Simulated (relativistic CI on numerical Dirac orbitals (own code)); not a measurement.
# Pu LXXXIV: computed level list

Method of calculation: Dirac-Coulomb-Breit CI, separate exchange-only KLI orbitals for each configuration, QED by a radiative potential, unscaled Slater integrals (own radial code, finite nucleus).

Configurations in the expansion (outside the closed core [Ne]): 3s, 3p, 3d, 4s, 4p, 4d, 4f, 5s, 5p, 5d, 5f, 5g, 6s, 6p, 6d, 7s, 7p. Levels of other configurations are missing.

The lowest level is 3s ²S1/2, with 100 % of that term; Hund's rules for 3s give ²S with J = 1/2, in agreement.

| No. | Configuration | Term | J | E (10³ cm⁻¹) | % | Next component (%) | Landé g |
| --- | --- | --- | --- | --- | --- | --- | --- |
| 1 | 3s | ²S | 1/2 | 0.0 | 100 |  | 1.968 |
| 2 | 3p | ²P° | 1/2 | 1914.8 | 100 |  | 0.632 |
| 3 | 3p | ²P° | 3/2 | 11609.7 | 100 |  | 1.310 |
| 4 | 3d | ²D | 3/2 | 13633.8 | 100 |  | 0.775 |
| 5 | 3d | ²D | 5/2 | 15679.2 | 100 |  | 1.178 |
| 6 | 4s | ²S | 1/2 | 47688.5 | 100 |  | 1.984 |
| 7 | 4p | ²P° | 1/2 | 48470.1 | 100 |  | 0.647 |
| 8 | 4p | ²P° | 3/2 | 52438.5 | 100 |  | 1.320 |
| 9 | 4d | ²D | 3/2 | 53204.4 | 100 |  | 0.786 |
| 10 | 4d | ²D | 5/2 | 54087.9 | 100 |  | 1.188 |
| 11 | 4f | ²F° | 5/2 | 54465.4 | 100 |  | 0.844 |
| 12 | 4f | ²F° | 7/2 | 54856.5 | 100 |  | 1.131 |
| 13 | 5s | ²S | 1/2 | 68743.3 | 100 |  | 1.991 |
| 14 | 5p | ²P° | 1/2 | 69131.9 | 100 |  | 0.654 |
| 15 | 5p | ²P° | 3/2 | 71121.8 | 100 |  | 1.325 |
| 16 | 5d | ²D | 3/2 | 71495.8 | 100 |  | 0.791 |
| 17 | 5d | ²D | 5/2 | 71950.8 | 100 |  | 1.192 |
| 18 | 5f | ²F° | 5/2 | 72139.3 | 100 |  | 0.849 |
| 19 | 5f | ²F° | 7/2 | 72340.7 | 100 |  | 1.135 |
| 20 | 5g | ²G | 7/2 | 72365.9 | 100 |  | 0.881 |
| 21 | 5g | ²G | 9/2 | 72484.6 | 100 |  | 1.104 |
| 22 | 6s | ²S | 1/2 | 79825.7 | 100 |  | 1.994 |
| 23 | 6p | ²P° | 1/2 | 80045.7 | 100 |  | 0.658 |
| 24 | 6p | ²P° | 3/2 | 81179.7 | 100 |  | 1.328 |
| 25 | 6d | ²D | 3/2 | 81390.5 | 100 |  | 0.794 |
| 26 | 6d | ²D | 5/2 | 81654.1 | 100 |  | 1.195 |
| 27 | 7s | ²S | 1/2 | 86359.1 | 100 |  | 1.997 |
| 28 | 7p | ²P° | 1/2 | 86495.3 | 100 |  | 0.660 |
| 29 | 7p | ²P° | 3/2 | 87201.1 | 100 |  | 1.330 |

Energies count from the lowest computed level; ° marks odd parity.

The mean weight of the leading LS term, summed over parents, in these 29 levels is 100 %, and that of the leading jj configuration (from the same eigenvectors) 100 %.

At this charge energies of transitions that change n are usually good to better than 1 %, and those within a shell (Δn = 0) to a few per cent.

Cost: the run behind this took 1.1 s of wall time on one thread (processor not recorded).
